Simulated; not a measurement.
The cluster SiC3. The state is a quintet with charge 0. Geometry PBE-D4/def2-TZVP; atoms count from 1.

Cartesian coordinates in Å:
```
Si 0.679 0.089 1.313
C -0.604 0.634 0.101
C 0.579 -0.504 -0.433
C -0.654 -0.219 -0.982
```

At PBE0-D4/def2-TZVP a singlet of charge 0 lies 3.66 eV below the quintet, each at its own geometry. The structure comes from a short search, and lower isomers may exist.

Q: Estimate the Mulliken populations from the PBE0/def2-TZVP orbitals of the program.

A: 
| atom | charge (e) | spin (α − β) |
| --- | --- | --- |
| Si1 | 0.14 | 1.48 |
| C2 | -0.04 | 0.92 |
| C3 | -0.04 | 0.92 |
| C4 | -0.06 | 0.67 |
Mulliken values and Mayer orders depend strongly on the basis.

Q: Where does the spin sit?

A: Summed by element: Si 1.48, C 2.52, of 4 unpaired in all. Largest on single atoms: Si1 1.48, C2 0.92, C3 0.92.

Q: And the Mayer bond orders between bonded heavy atoms (over 0.3)?

A: Si1–C2 1.07 (1.85 Å); Si1–C3 1.07 (1.85 Å); C2–C3 0.66 (1.73 Å); C2–C4 1.45 (1.38 Å); C3–C4 1.45 (1.38 Å). Values over 0.3 also appear between atoms too far apart for a bond (Si1–C4 0.38 at 2.67 Å); they arise where an orbital or an unpaired electron spreads over both atoms.
